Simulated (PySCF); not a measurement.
# The 22-electron isoelectronic series, non-relativistic

All values are computed (PySCF 2.14, energy differences of UHF-based or UKS calculations, no spin-orbit coupling). Each ion has its own even-tempered basis scaled to its charge (16s10p7d4f3g for the first); frozen: [Ne]. Ionisation energies in eV.

```json
{"ion": "Os⁵⁴⁺", "configuration": "[Ar] 3d4 (5D)", "UHF": "5223.7", "MP2 (outer shells)": "5223.6", "LDA": "5222.2", "PBE": "5221.2", "PBE0": "5222.3", "r2SCAN": "5221.2", "NIST (with spin-orbit, Breit and QED)": "5280 ± 5 (t)"}
{"ion": "Ir⁵⁵⁺", "configuration": "[Ar] 3d4 (5D)", "UHF": "5403.9", "MP2 (outer shells)": "5403.8", "LDA": "5402.4", "PBE": "5401.3", "PBE0": "5402.5", "r2SCAN": "5401.4", "NIST (with spin-orbit, Breit and QED)": "5466 ± 5 (t)"}
{"ion": "Pt⁵⁶⁺", "configuration": "[Ar] 3d4 (5D)", "UHF": "5587.5", "MP2 (outer shells)": "5587.3", "LDA": "5585.9", "PBE": "5584.8", "PBE0": "5586.0", "r2SCAN": "5584.9", "NIST (with spin-orbit, Breit and QED)": "5654 ± 5 (t)"}
{"ion": "Hg⁵⁸⁺", "configuration": "[Ar] 3d4 (5D)", "UHF": "5963.4", "MP2 (outer shells)": "5963.2", "LDA": "5961.6", "PBE": "5960.5", "PBE0": "5961.7", "r2SCAN": "5960.6", "NIST (with spin-orbit, Breit and QED)": "6041 ± 6 (t)"}
{"ion": "Pb⁶⁰⁺", "configuration": "[Ar] 3d4 (5D)", "UHF": "6351.5", "MP2 (outer shells)": "6351.3", "LDA": "6349.6", "PBE": "6348.5", "PBE0": "6349.8", "r2SCAN": "6348.7", "NIST (with spin-orbit, Breit and QED)": "6442 ± 10 (t)"}
{"ion": "Po⁶²⁺", "configuration": "[Ar] 3d4 (5D)", "UHF": "6751.6", "MP2 (outer shells)": "6751.3", "LDA": "6749.5", "PBE": "6748.5", "PBE0": "6749.7", "r2SCAN": "6748.6", "NIST (with spin-orbit, Breit and QED)": "6856 ± 15 (t)"}
{"ion": "Rn⁶⁴⁺", "configuration": "[Ar] 3d4 (5D)", "UHF": "7163.9", "MP2 (outer shells)": "7163.6", "LDA": "7161.7", "PBE": "7160.7", "PBE0": "7162.0", "r2SCAN": "7160.8", "NIST (with spin-orbit, Breit and QED)": "7283 ± 24 (t)"}
{"ion": "Ra⁶⁶⁺", "configuration": "[Ar] 3d4 (5D)", "UHF": "7588.2", "MP2 (outer shells)": "7587.8", "LDA": "7585.8", "PBE": "7584.7", "PBE0": "7586.1", "r2SCAN": "7584.9", "NIST (with spin-orbit, Breit and QED)": "7720 ± 40 (t)"}
{"ion": "Th⁶⁸⁺", "configuration": "[Ar] 3d4 (5D)", "UHF": "8024.7", "MP2 (outer shells)": "8024.3", "LDA": "8022.2", "PBE": "8021.1", "PBE0": "8022.5", "r2SCAN": "8021.3", "NIST (with spin-orbit, Breit and QED)": "8180 ± 50 (t)"}
{"ion": "U⁷⁰⁺", "configuration": "[Ar] 3d4 (5D)", "UHF": "8473.4", "MP2 (outer shells)": "8473.0", "LDA": "8470.8", "PBE": "8469.7", "PBE0": "8471.1", "r2SCAN": "8469.9", "NIST (with spin-orbit, Breit and QED)": "8650 ± 60 (t)"}
```

Each ion has its own basis, so a series isn't perfectly smooth.

NIST values marked (s) are semi-empirical, (t) theoretical. Open shells are high-spin determinants of the terms that Hund's rules give; for the heavier ions, far from LS coupling, these are not the ground levels.

All relativistic terms are absent from the calculated values; where these lie close to NIST, scalar and spin-orbit shifts of opposite sign can cancel.
